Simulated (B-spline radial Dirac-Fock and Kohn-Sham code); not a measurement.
# Binding energies of Bk⁹⁺

System: berkelium as Bk⁹⁺, configuration 1s2 2s2 2p6 3s2 3p6 3d10 4s2 4p6 4d10 4f14 5s2 5p6 5d10 5f6 6s2 6p2; nuclear rms radius 5.8153 fm (A = 247).

The run's input, task.json:

```json
{"items": [{
  "Z": 97,
  "q": 9,
  "cfg": [[1, 0, 2], [2, 0, 2], [2, 1, 6], [3, 0, 2], [3, 1, 6], [3, 2, 10], [4, 0, 2], [4, 1, 6], [4, 2, 10], [4, 3, 14], [5, 0, 2], [5, 1, 6], [5, 2, 10], [5, 3, 6], [6, 0, 2], [6, 1, 2]],
  "A": 247,
  "rrms": 5.8153,
  "do": ["binding"]
}]}
```

Command: `python xray_run.py task.json out`

Level of theory: Dirac-Fock energy differences between relaxed states, corrected for Breit and QED terms; a radial B-spline solver. The model has no electron correlation. Energies are counted from the vacuum level.

All terms are in eV, carry their sign (relaxation lowers the binding energy) and add up to the binding energy; ⟨r⟩ is the mean radius of the orbital in the initial state.

```
subshell  −ε (Koopmans)  relaxation    Gaunt  retardation  self-energy  vacuum polarisation  binding energy  ⟨r⟩ (bohr)
      1s       132692.0     -106.38  -640.63        62.31      -424.88               115.01        131697.4       0.013
      2s        25603.2      -62.40   -80.22         6.37       -72.11                19.00         25413.8       0.052
   2p1/2        24714.4      -68.64  -134.61        12.25        -8.30                 2.71         24517.8       0.042
   2p3/2        19712.9      -61.43   -82.77        20.33        -6.71                -0.55         19581.8       0.053
      3s         6762.9      -34.32   -16.30         1.33       -16.96                 4.49          6701.2       0.136
   3p1/2         6357.6      -36.08   -27.14         1.98        -2.40                 0.71          6294.7       0.127
   3p3/2         5178.2      -32.10   -16.18         4.19        -1.82                -0.17          5132.1       0.147
   3d3/2         4548.4      -36.02   -12.11         1.22         1.03                -0.20          4502.4       0.126
   3d5/2         4318.4      -34.75    -8.55         1.33         0.45                -0.18          4276.7       0.132
      4s         1923.1      -14.89    -3.90         0.33        -4.60                 1.23          1901.3       0.293
   4p1/2         1736.0      -15.14    -6.56         0.46        -0.56                 0.18          1714.4       0.291
   4p3/2         1416.5      -13.09    -3.53         1.03        -0.41                -0.06          1400.4       0.327
   4d3/2         1120.7      -13.48    -2.11         0.18         0.32                -0.06          1105.6       0.322
   4d5/2         1062.7      -12.90    -1.24         0.21         0.17                -0.06          1048.9       0.333
   4f5/2          672.6      -13.97    -0.05        -0.10         0.29                -0.05           658.7       0.318
   4f7/2          657.0      -13.65     0.34        -0.09         0.23                -0.05           643.8       0.323
      5s          555.2       -4.85    -0.93         0.07        -1.19                 0.32           548.6       0.604
   5p1/2          477.0       -4.65    -1.51         0.10        -0.11                 0.04           470.8       0.625
   5p3/2          396.7       -3.70    -0.75         0.25        -0.07                -0.02           392.4       0.700
   5d3/2          278.7       -3.13    -0.31         0.02         0.09                -0.02           275.3       0.764
   5d5/2          266.3       -2.88    -0.14         0.03         0.06                -0.02           263.4       0.790
      5f          138.1       -1.62     0.11        -0.02         0.05                -0.01           136.6       1.012
      6s          182.5       -0.73    -0.23         0.02        -0.30                 0.08           181.4       1.242
      6p          145.8       -0.45    -0.23         0.05        -0.02                 0.00           145.2       1.479
```

For the deepest level, K (1s), the Breit terms make up -0.439 % of the binding energy, QED -0.235 % and orbital relaxation -0.081 %.

Spin-orbit splittings: 2p 4936.1 eV, 3p 1162.5 eV, 3d 225.7 eV, 4p 314.0 eV, 4d 56.63 eV, 4f 14.89 eV, 5p 78.45 eV, 5d 11.95 eV.

Going to the tabulated ground configuration of the next ion removes an electron from O6,7 (5f), computed at 136.6 eV. NIST lists 147 ± 7 eV as the ionisation energy of this species (theoretical), +10.36 eV from the computed value. Where a p, d or f shell is open in either ion the computed value averages over both j values and all terms, while the table refers to the lowest levels; that difference holds spin-orbit splitting (largest in heavy or highly charged ions), term energies where several electrons share open shells, and correlation, and it can reach 10 % or more.
